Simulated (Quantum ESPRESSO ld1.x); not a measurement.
Species: In25+. Configuration: [Ar] 3d6.

Calculated with ld1.x of Quantum ESPRESSO 7.5: scalar-relativistic Kohn-Sham, LDA (Slater exchange, Perdew-Zunger correlation), spin-polarised, spherical densities, point nucleus; open shells are filled with parallel spins first.

Energy parts (hartree):
| part | energy |
|---|---|
| total | -5516.5083 |
| kinetic | 5763.1592 |
| electron-nucleus | -12458.1829 |
| Hartree | 1300.3396 |
| exchange-correlation | -121.8243 |

Orbitals (lengths in bohr, moments of r in powers of bohr):
| orbital | occ. | eigenvalue (hartree) | <r> | <r^4> |
|---|---|---|---|---|
| 1s up | 1 | -1054.5251 | 0.02974 | 3.729e-06 |
| 1s down | 1 | -1054.5144 | 0.02974 | 3.728e-06 |
| 2s up | 1 | -187.8654 | 0.1282 | 0.0006402 |
| 2s down | 1 | -187.4728 | 0.1281 | 0.0006377 |
| 2p up | 3 | -172.4538 | 0.1118 | 0.0004576 |
| 2p down | 3 | -172.1480 | 0.1116 | 0.0004550 |
| 3s up | 1 | -60.2900 | 0.3326 | 0.02365 |
| 3s down | 1 | -59.8536 | 0.3335 | 0.02392 |
| 3p up | 3 | -55.2732 | 0.3269 | 0.02359 |
| 3p down | 3 | -54.8281 | 0.3280 | 0.02392 |
| 3d up | 5 | -47.9986 | 0.2962 | 0.01820 |
| 3d down | 1 | -47.4703 | 0.2976 | 0.01863 |

The highest occupied level is 3d down at -1291.7 eV. For comparison, the ionisation energy in NIST's Atomic Spectra Database is 1328 eV (theoretical). In exact Kohn-Sham theory the highest level is minus the ionisation energy, but local and semilocal functionals leave it too shallow, through self-interaction and a potential that decays too fast; potentials with the right tail come closer. Spin moment in Bohr magnetons: 4.

The calculation behind this took 1.4 s (wall time) on one thread (processor not recorded).
